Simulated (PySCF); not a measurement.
C₇H₁₀O.
Numbering: `[CH2:1]=[CH:2][CH2:3][C:4](=[CH2:5])[C:6]([CH3:7])=[O:8]` (hydrogens: H9, H10 on C1; H11 on C2; H12, H13 on C3; H14, H15 on C5; H16, H17, H18 on C7)

Method used: PySCF 2.14.0, density-fitted response routines, TDDFT wB97X-D/def2-SVPD, vertical, gas phase, core orbitals frozen in the response. The structure is a single PBE0-D3(BJ)/def2-SVP conformer in the gas phase; no vibrational or solvent corrections. Torsions of this conformer, `[CH2:1]=[CH:2][CH2:3][C:4](=[CH2:5])[C:6]([CH3:7])=[O:8]`: C1–C2–C3–C4 -128°, C2–C3–C4–C5 -105°, C3–C4–C6–C7 11°.

Kohn–Sham orbitals with the atoms that hold most of them (Löwdin shares over 4%, at most four atoms; ? is withheld):

| orbital | ε (eV) | atoms |
| --- | --- | --- |
| HOMO-3 | -12.07 | C1 18%, C2 18%, C3 13%, O8 10% |
| HOMO-2 | -9.87 | C2 19%, C1 19%, C4 14%, C5 14% |
| HOMO-1 | -9.57 | ? |
| HOMO | ? | O8 57%, C6 11%, C4 9%, C7 9% |
| LUMO | 0.12 | ? |
| LUMO+1 | 1.82 | C1 31%, C2 30%, H9 6%, H10 6% |
| LUMO+2 | 2.30 | C1 15%, C7 12%, C5 8%, C3 8% |

(1) Which atoms hold the HOMO-1, and with what shares?

(2) Which atoms hold the LUMO, and with what shares?

(3) What is the HOMO energy, and the HOMO–LUMO gap?

## Answers

(1) C5 (bonded to C and 2 H) 20%; C4 (bonded to 3 C) 19%; C2 (bonded to 2 C and H) 18%; C1 (bonded to C and 2 H) 18%.

(2) C5 (bonded to C and 2 H) 23%; C6 (bonded to 2 C and O) 20%; O8 (bonded to C) 17%; C4 (bonded to 3 C) 17%. By element: carbon 60% or more, oxygen 17%.

(3) ε(HOMO) = -9.21 eV; the gap is 9.34 eV (0.3432 hartree).

Problem. The HOMO–LUMO gap is 9.34 eV. Where does the response calculation put the lowest singlet, and from which orbitals?

Solution. S1 is at 3.85 eV (f = 0.0003), 5.49 eV below the gap, made of HOMO→LUMO (88%). 

Problem. Give energy, strength and leading configuration of S1, S2, S3 and S6, and follow the Löwdin shares of the leading atoms from the occupied to the empty orbital.

Solution. 
- S1 (3.85 eV, f 0.0003), HOMO→LUMO (88%): O8 57% → 17%, C6 11% → 20%, C5 at most 10% → 23%
- S2 (5.74 eV, f 0.217), HOMO-1→LUMO (77%): C5 20% → 23%, C4 19% → 17%, C6 at most 18% → 20%
- S3 (6.09 eV, f 0.019), HOMO-2→LUMO (71%): C2 19% → at most 17%, C1 19% → at most 17%, C5 14% → 23%, C6 at most 15% → 20%
- S6 (7.37 eV, f 0.140), HOMO-1→LUMO+1 (80%): C5 20% → at most 6%, C4 19% → at most 6%, C1 18% → 31%, C2 18% → 30%

Run time: the TDDFT wB97X-D/def2-SVPD run behind this (18 atoms in its input) took 2.9 min on one thread (processor not recorded).
